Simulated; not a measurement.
Th3+, configuration [Rn] 5f1 (the NIST ground configuration). All-electron calculation, Dirac Kohn-Sham, SOGGA, spin-unpolarised, spherical densities, point nucleus; open shells fill j = l - 1/2 first. Program: a radial shooting solver on a logarithmic mesh with Libxc functionals.

Unscreened Slater integrals over Kohn-Sham orbitals (hartree). Large and small components are both included. Empty in this configuration: 5f7/2.

| integral | value |
|---|---|
| F0(5f5/2,5f5/2) | 0.58240 |
| F2(5f5/2,5f5/2) | 0.28537 |
| F4(5f5/2,5f5/2) | 0.18378 |
| F0(5f5/2,6p3/2) | 0.50530 |
| F2(5f5/2,6p3/2) | 0.23764 |
| G2(5f5/2,6p3/2) | 0.17573 |
| G4(5f5/2,6p3/2) | 0.12718 |
| F0(5f5/2,6p1/2) | 0.54360 |
| G2(5f5/2,6p1/2) | 0.21464 |
| F0(5f5/2,6s1/2) | 0.57827 |
| G3(5f5/2,6s1/2) | 0.20015 |
| F0(5f5/2,5f7/2) | 0.57574 |
| F2(5f5/2,5f7/2) | 0.28189 |
| F4(5f5/2,5f7/2) | 0.18144 |
| G2(5f5/2,5f7/2) | 0.28166 |
| G4(5f5/2,5f7/2) | 0.18133 |
| G6(5f5/2,5f7/2) | 0.13206 |
| F0(6p3/2,6p3/2) | 0.46596 |
| F2(6p3/2,6p3/2) | 0.25641 |
| F0(6p3/2,6p1/2) | 0.49066 |
| G2(6p3/2,6p1/2) | 0.25686 |
| F0(6p3/2,6s1/2) | 0.51107 |
| G1(6p3/2,6s1/2) | 0.30709 |
| F0(6p3/2,5f7/2) | 0.50142 |
| F2(6p3/2,5f7/2) | 0.23810 |
| G2(6p3/2,5f7/2) | 0.17936 |
| G4(6p3/2,5f7/2) | 0.12930 |
| F0(6p1/2,6p1/2) | 0.52196 |
| F0(6p1/2,6s1/2) | 0.54854 |
| G1(6p1/2,6s1/2) | 0.37653 |
| F0(6p1/2,5f7/2) | 0.53868 |
| G4(6p1/2,5f7/2) | 0.15367 |
| F0(6s1/2,6s1/2) | 0.58117 |
| F0(6s1/2,5f7/2) | 0.57228 |
| G3(6s1/2,5f7/2) | 0.20034 |
| F0(5f7/2,5f7/2) | 0.56929 |
| F2(5f7/2,5f7/2) | 0.27869 |
| F4(5f7/2,5f7/2) | 0.17933 |
| F6(5f7/2,5f7/2) | 0.13057 |

Timing: the run behind this took 0.19 s on one thread (processor not recorded).
